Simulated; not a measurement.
```yaml
crystal:
  periodic: [false, false, false]
  atoms:
    - {symbol: Si, position_ang: [-0.001924, 0.002393, -0.793470]}
    - {symbol: C, position_ang: [0.002532, -0.003174, 1.053455]}
    - {symbol: H, position_ang: [-1.030043, 0.019704, 1.432613]}
    - {symbol: H, position_ang: [0.540980, 0.878699, 1.431437]}
    - {symbol: H, position_ang: [0.499382, -0.911330, 1.426141]}
    - {symbol: Cl, position_ang: [1.917265, -0.032738, -1.521394]}
    - {symbol: Cl, position_ang: [-0.931766, 1.686789, -1.509455]}
    - {symbol: Cl, position_ang: [-0.996426, -1.640332, -1.519317]}
basis:
  gaussian: {orbitals: "6-31++G**"}
hamiltonian: {xc: {name: HF}}
correlation: {method: mp2, frozen_orbitals: {Si: 9}}
accuracy: high
scf: {lower_state_search: off}
output: {forces: true}
```

```sh
$ dft run in.yaml --threads 2 --pin off --events-out ev --progress --plain --max-ram 4352MiB
```

Output, abridged:

```
Functional definition: HF
  name "HF"
  cite "Fock, Z. Phys. 61, 126 (1930) doi:10.1007/BF01340294"
  parent pbe
  exchange = exact_x
  correlation = 0
these checks for a lower state are left out or cut short: starts, cluster_reference, orbital_swaps, neighbouring_geometries, increment
Error: "frozen_orbitals" has no count for C
```

In this input frozen orbitals are typed for one element alone, and the program wants a count for each (the count typed has to fit that element's core, too). The input was rejected before any iteration.

The calculation behind this (8 atoms in its input) lasted 0.05 s of wall time on 2 threads of Intel Xeon Platinum 8488C. The host was shared, and the program was a development build.
